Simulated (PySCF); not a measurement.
Isomers of C5H10F2OSi, one conformer each; single-point electronic energies without zero-point terms and without any empirical dispersion term.

Computed with PySCF at PBE0/pcSseg-1, non-relativistic, each on one gas-phase PBE0-D3(BJ)/def2-SVP geometry that isn't relaxed in the solvent. The solvent is an IEF-PCM continuum (Bondi radii, 1.10 Å for H, scaled by 1.2). The model holds no explicit solvent molecules, cavitation or dispersion.

```
                               isomer  relative energy, gas (kcal/mol)  dipole (D)
                `FC(F)C[Si@@H]1CCCO1`                              0.0        1.08
`C[C@@H]1C[SiH2][C@@H](F)[C@@H](F)O1`                             34.8        2.80
 `C[C@@H]1C[SiH2][C@@H](F)[C@H](F)O1`                             37.2        1.62
               `COC1(C(F)F)C[SiH2]C1`                             51.2        1.12
```

Problem. How do the relative energies look in tetrahydrofuran (ε = 7.426)?

Solution. 
| isomer | relative energy, solvent (kcal/mol) | E(solvent) − E(gas) (kcal/mol) | dipole in solvent (D) |
| --- | --- | --- | --- |
| `FC(F)C[Si@@H]1CCCO1` | 0.0 | -4.3 | 1.37 |
| `C[C@@H]1C[SiH2][C@@H](F)[C@@H](F)O1` | 35.0 | -4.1 | 3.42 |
| `C[C@@H]1C[SiH2][C@@H](F)[C@H](F)O1` | 37.7 | -3.8 | 1.98 |
| `COC1(C(F)F)C[SiH2]C1` | 52.3 | -3.2 | 1.32 |

The order is unchanged. Conformers: `[F:1][CH:2]([F:3])[CH2:4][Si@@H:5]1[CH2:6][CH2:7][CH2:8][O:9]1` with F1–C2–C4–Si5 71°, C2–C4–Si5–C6 -52°, C4–Si5–C6–C7 -134°, Si5–C6–C7–C8 35°, C6–C7–C8–O9 -40°, C7–C8–O9–Si5 25°; `[CH3:1][C@@H:2]1[CH2:3][SiH2:4][C@@H:5]([F:6])[C@@H:7]([F:8])[O:9]1` with C1–C2–C3–Si4 -172°, C2–C3–Si4–C5 42°, C3–Si4–C5–F6 -167°, Si4–C5–C7–F8 -64°; `[CH3:1][C@@H:2]1[CH2:3][SiH2:4][C@@H:5]([F:6])[C@H:7]([F:8])[O:9]1` with C1–C2–C3–Si4 -74°, C2–C3–Si4–C5 -48°, C3–Si4–C5–F6 -71°, Si4–C5–C7–F8 72°; `[CH3:1][O:2][C:3]1([CH:4]([F:5])[F:6])[CH2:7][SiH2:8][CH2:9]1` with C1–O2–C3–C4 73°, O2–C3–C4–F5 -72°, O2–C3–C7–Si8 -134°, C3–C7–Si8–C9 13°, C7–Si8–C9–C3 -13°, O2–C3–C9–Si8 139°. `FC(F)C[Si@@H]1CCCO1` gains most from the continuum, while `C[C@@H]1C[SiH2][C@@H](F)[C@@H](F)O1` has the largest gas-phase dipole. The gains span 1.1 kcal/mol, the gas-phase energies 51.2 kcal/mol.

Run times: 8 timed runs behind this (PBE0/pcSseg-1 NMR shielding; inputs of 19 atoms) took 31 to 48 s of wall time each (median 36 s), on one thread of Arm Neoverse V1 or Intel Xeon 6975P-C. The hosts were shared with other jobs, which can slow a run.
